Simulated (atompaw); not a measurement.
## PBE PAW (atompaw) dataset for Ba, scalar-relativistic all-electron reference.

Ba, PAW, made with atompaw 4.2.0.5 (PBE, scalar-relativistic). Core [Kr] 4d10, reference 5s2 5p6 5d0 6s2 6p0. Waves: 5s (bound): rc 2.00 bohr; 6s (bound): rc 3.00 bohr; 5p (bound): rc 3.00 bohr; 6p (bound, empty): rc 3.00 bohr; 5d (bound, empty): rc 3.00 bohr; 5d channel at 0.9 Ry: rc 3.00 bohr. Local part: troulliermartins scheme with l = 3 at 0.5 Ry, radius 2.25 bohr. Core correction: smooth core density matched at 1.95 bohr. Augmentation charge: besselshape compensation charge, radius 2.20 bohr; PAW radius 3.00 bohr; waves and projectors: custom rrkj gramschmidtortho.

All-electron outer shells of the reference configuration (PBE, scalar-relativistic, ld1.x):

```tsv
shell	level (eV)	outermost node (bohr)	outermost maximum (bohr)
4p	-181.00	0.35	0.65
4d	-89.68	0.32	0.70
5s	-33.67	0.80	1.47
5p	-18.74	0.86	1.67
6s	-3.23	1.97	4.16
5d	-2.02	1.00	2.49
6p	-1.24	2.36	5.40
```

Problem. Is a potential produced?

Solution. No. atompaw 4.2.0.5 stopped with "atompaw: The overlap operator has at least one negative eigenvalue!": the overlap operator built from these waves and projectors is not positive definite.

Time and hardware: the atompaw run behind this lasted 6.7 s of wall time on one thread (processor not recorded).
